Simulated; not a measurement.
Results of a calculation; reference values are marked as such.
Ionisation ladder of californium, from Cf XLV to Cf LXVI. Each ion is in the ground configuration listed by NIST, and IE = E(next ion) - E(this ion). Code: a radial shooting solver on a logarithmic mesh with Libxc functionals. Model: scalar-relativistic Kohn-Sham, exchange-only LDA, spin-polarised, spherical densities, point nucleus; open shells are filled with parallel spins first (spin-orbit coupling, left out, can overturn this in heavy ions).

species        configuration  IE, Delta-SCF (eV)  -e(HOMO) (eV)     HOMO  <r> HOMO (bohr)  IE, NIST (eV)    kind  error (eV)
Cf XLV         [Kr] 4d10 4f8              2191.5         2154.2  4f down            0.286           2130  theory       +61.5
Cf XLVI        [Kr] 4d10 4f7              2287.4         2249.1    4f up            0.282           2220  theory       +67.4
Cf XLVII       [Kr] 4d10 4f6              2366.5         2327.7    4f up            0.280           2320  theory       +46.5
Cf XLVIII      [Kr] 4d10 4f5              2446.4         2407.2    4f up            0.278           2410  theory       +36.4
Cf XLIX        [Kr] 4d10 4f4              2527.3         2487.7    4f up            0.275           2490  theory       +37.3
Cf L           [Kr] 4d10 4f3              2609.0         2569.0    4f up            0.273           2580  theory       +29.0
Cf LI          [Kr] 4d10 4f2              2691.6         2651.3    4f up            0.271           2670  theory       +21.6
Cf LII         [Kr] 4d10 4f1              2775.1         2734.3    4f up            0.269           2750  theory       +25.1
Cf LIII            [Kr] 4d10              3216.9         3180.9       4d            0.290           3186  theory       +30.9
Cf LIV              [Kr] 4d9              3294.5         3258.3  4d down            0.289           3261  theory       +33.5
Cf LV               [Kr] 4d8              3372.5         3336.1  4d down            0.287           3340  theory       +32.5
Cf LVI              [Kr] 4d7              3450.8         3414.3  4d down            0.286           3424  theory       +26.8
Cf LVII             [Kr] 4d6              3529.3         3492.7  4d down            0.284           3503  theory       +26.3
Cf LVIII            [Kr] 4d5              3628.1         3590.5    4d up            0.283           3581  theory       +47.1
Cf LIX              [Kr] 4d4              3709.0         3671.2    4d up            0.281           3747  theory       -38.0
Cf LX               [Kr] 4d3              3790.2         3752.2    4d up            0.280           3828  theory       -37.8
Cf LXI              [Kr] 4d2              3871.7         3833.6    4d up            0.278           3915  theory       -43.3
Cf LXII             [Kr] 4d1              3953.4         3915.2    4d up            0.277           3998  theory       -44.6
Cf LXIII                [Kr]              4440.1         4403.5       4p            0.279           4329  theory      +111.1
Cf LXIV    [Ar] 3d10 4s2 4p5              4520.3         4484.0  4p down            0.278           4407  theory      +113.3
Cf LXV     [Ar] 3d10 4s2 4p4              4599.4         4563.8  4p down            0.277           4494  theory      +105.4
Cf LXVI    [Ar] 3d10 4s2 4p3              4700.8         4663.3    4p up            0.275           4570  theory      +130.8

Reference values: NIST Atomic Spectra Database (exp. = measured, semi-emp. = semi-empirical, theory = theoretical value adopted there). The ionisation energy per charge of the ion left behind rises most, in proportion, at Cf LIII ([Kr] 4d10), from 53.367 to 60.696 eV. Open shells are spherical and high-spin; term and fine-structure splittings are not resolved. Spin-orbit splitting is averaged out at the scalar-relativistic level.

Time and hardware: 23 timed runs behind this took 0.19 to 0.25 s of wall time each (median 0.22 s), on one thread (processor not recorded).
